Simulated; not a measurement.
Relaxation of Si(GeH3)Me3 (C₃H₁₂GeSi) with RKS PBE0-D4/def2-SVP.

```sh
$ dft run in.yaml --threads 4 --pin off --events-out ev --progress --plain --max-ram 4787MiB
```

```yaml
crystal:
  periodic: [false, false, false]
  atoms:
    - {symbol: C, position_ang: [1.801540, 0.015520, -0.788960]}
    - {symbol: C, position_ang: [-0.906770, 1.562990, -0.781390]}
    - {symbol: C, position_ang: [-0.894920, -1.557010, -0.801760]}
    - {symbol: Ge, position_ang: [-0.000200, -0.018860, 2.200950]}
    - {symbol: Si, position_ang: [-0.000450, 0.002300, -0.164360]}
    - {symbol: H, position_ang: [0.783430, 1.074830, 2.868860]}
    - {symbol: H, position_ang: [0.562690, -1.255510, 2.841490]}
    - {symbol: H, position_ang: [-1.345710, 0.101740, 2.857100]}
    - {symbol: H, position_ang: [1.854310, 0.010270, -1.873610]}
    - {symbol: H, position_ang: [2.343430, -0.854340, -0.427250]}
    - {symbol: H, position_ang: [2.326930, 0.899060, -0.436570]}
    - {symbol: H, position_ang: [-0.924550, 1.617690, -1.865880]}
    - {symbol: H, position_ang: [-0.422770, 2.463580, -0.412970]}
    - {symbol: H, position_ang: [-1.935710, 1.577490, -0.432430]}
    - {symbol: H, position_ang: [-1.919990, -1.589180, -0.441890]}
    - {symbol: H, position_ang: [-0.397090, -2.458400, -0.454400]}
    - {symbol: H, position_ang: [-0.924160, -1.592170, -1.886930]}
basis:
  gaussian: {orbitals: def2-SVP}
hamiltonian: {xc: pbe0, dispersion: d4}
scf: {lower_state_search: "off"}
output: {orbitals: {seedname: orbitals}}
relax: {f_tol: 0.02, max_steps: 100}
```

Run time 16 s (4 threads of Arm Neoverse V1 on a shared host).

Positions (Å) and forces (eV/Å) at steps 1, 2, 3, 4, 6 of 6:

```xyz
17
step=1 energy=-67677.4166 eV
C     1.802    0.016   -0.789   -0.721   -0.013    0.405
C    -0.907    1.563   -0.781    0.367   -0.625    0.402
C    -0.895   -1.557   -0.802    0.355    0.624    0.408
Ge    0.000   -0.019    2.201    0.003    0.003   -0.135
Si    0.000    0.002   -0.164    0.002    0.010   -0.773
H     0.783    1.075    2.869    0.513    0.726    0.097
H     0.563   -1.256    2.841    0.371   -0.809    0.083
H    -1.346    0.102    2.857   -0.890    0.079    0.096
H     1.854    0.010   -1.874   -0.085   -0.004   -0.562
H     2.343   -0.854   -0.427    0.233   -0.424    0.182
H     2.327    0.899   -0.437    0.223    0.432    0.184
H    -0.925    1.618   -1.866    0.047   -0.069   -0.560
H    -0.423    2.464   -0.413    0.252    0.411    0.187
H    -1.936    1.577   -0.432   -0.489   -0.022    0.182
H    -1.920   -1.589   -0.442   -0.481    0.011    0.181
H    -0.397   -2.458   -0.454    0.259   -0.410    0.178
H    -0.924   -1.592   -1.887    0.040    0.079   -0.554
17
step=2 energy=-67677.5596 eV
C     1.795    0.014   -0.764   -0.287   -0.004    0.083
C    -0.903    1.557   -0.755    0.150   -0.249    0.078
C    -0.891   -1.551   -0.776    0.140    0.251    0.082
Ge   -0.002   -0.018    2.222    0.006    0.004   -0.138
Si    0.000    0.002   -0.159   -0.004    0.000   -0.096
H     0.838    1.161    2.766   -0.053   -0.070    0.080
H     0.605   -1.343    2.740   -0.030    0.076    0.085
H    -1.447    0.110    2.756    0.081   -0.011    0.080
H     1.828    0.013   -1.862    0.026    0.000   -0.148
H     2.339   -0.870   -0.405    0.054   -0.095    0.031
H     2.324    0.907   -0.407    0.055    0.096    0.032
H    -0.914    1.594   -1.852   -0.014    0.026   -0.148
H    -0.409    2.466   -0.387    0.055    0.095    0.033
H    -1.942    1.568   -0.402   -0.111   -0.002    0.033
H    -1.927   -1.580   -0.416   -0.110   -0.001    0.031
H    -0.384   -2.460   -0.427    0.056   -0.095    0.031
H    -0.909   -1.570   -1.874   -0.014   -0.023   -0.148
17
step=3 energy=-67677.5715 eV
C     1.785    0.014   -0.775   -0.079   -0.002    0.067
C    -0.898    1.549   -0.767    0.042   -0.069    0.069
C    -0.886   -1.542   -0.788    0.038    0.069    0.070
Ge    0.000   -0.018    2.232   -0.001   -0.001    0.004
Si    0.000    0.002   -0.158    0.002    0.000   -0.110
H     0.828    1.148    2.818   -0.010   -0.008   -0.011
H     0.601   -1.327    2.793   -0.003    0.013   -0.009
H    -1.430    0.107    2.807    0.011   -0.004   -0.008
H     1.815    0.015   -1.877   -0.004    0.000   -0.014
H     2.331   -0.873   -0.420    0.019   -0.007   -0.005
H     2.318    0.908   -0.418    0.020    0.006   -0.005
H    -0.908    1.583   -1.868    0.002   -0.004   -0.014
H    -0.404    2.462   -0.401   -0.004    0.021   -0.005
H    -1.941    1.562   -0.415   -0.016    0.015   -0.004
H    -1.927   -1.574   -0.431   -0.016   -0.014   -0.006
H    -0.380   -2.456   -0.441   -0.005   -0.021   -0.005
H    -0.903   -1.559   -1.890    0.002    0.005   -0.014
17
step=4 energy=-67677.5722 eV
C     1.784    0.013   -0.773   -0.023   -0.001    0.016
C    -0.897    1.548   -0.764    0.013   -0.020    0.014
C    -0.886   -1.542   -0.786    0.011    0.021    0.015
Ge   -0.001   -0.018    2.228    0.002   -0.001    0.006
Si    0.000    0.002   -0.161   -0.002    0.000   -0.006
H     0.825    1.149    2.813   -0.001    0.004   -0.002
H     0.601   -1.325    2.789    0.003    0.000   -0.001
H    -1.430    0.106    2.803   -0.002   -0.003   -0.004
H     1.813    0.017   -1.875    0.005    0.000   -0.003
H     2.332   -0.875   -0.421    0.002    0.002   -0.005
H     2.321    0.906   -0.416    0.003   -0.004   -0.005
H    -0.908    1.581   -1.865   -0.003    0.005   -0.003
H    -0.403    2.463   -0.401   -0.003    0.001   -0.005
H    -1.941    1.563   -0.413    0.002    0.004   -0.004
H    -1.928   -1.574   -0.430    0.001   -0.003   -0.005
H    -0.380   -2.457   -0.440   -0.004   -0.001   -0.005
H    -0.901   -1.557   -1.888   -0.003   -0.004   -0.004
17
step=6 energy=-67677.5727 eV
C     1.782    0.002   -0.773    0.020    0.000   -0.011
C    -0.887    1.550   -0.761   -0.010    0.017   -0.013
C    -0.893   -1.536   -0.786   -0.009   -0.017   -0.012
Ge   -0.002   -0.017    2.231    0.002    0.000    0.003
Si    0.000    0.000   -0.158   -0.002    0.002    0.009
H     0.762    1.196    2.811   -0.011   -0.016   -0.003
H     0.670   -1.290    2.795   -0.007    0.016   -0.002
H    -1.437    0.033    2.802    0.017   -0.002   -0.004
H     1.810    0.011   -1.875   -0.006    0.000    0.002
H     2.326   -0.891   -0.429   -0.003   -0.004    0.005
H     2.328    0.889   -0.415   -0.003    0.003    0.005
H    -0.901    1.583   -1.863    0.003   -0.005    0.001
H    -0.388    2.463   -0.402    0.006   -0.001    0.005
H    -1.931    1.575   -0.410   -0.001   -0.005    0.004
H    -1.936   -1.565   -0.436   -0.002    0.005    0.005
H    -0.396   -2.457   -0.444    0.005    0.001    0.005
H    -0.907   -1.550   -1.889    0.003    0.005    0.002
```
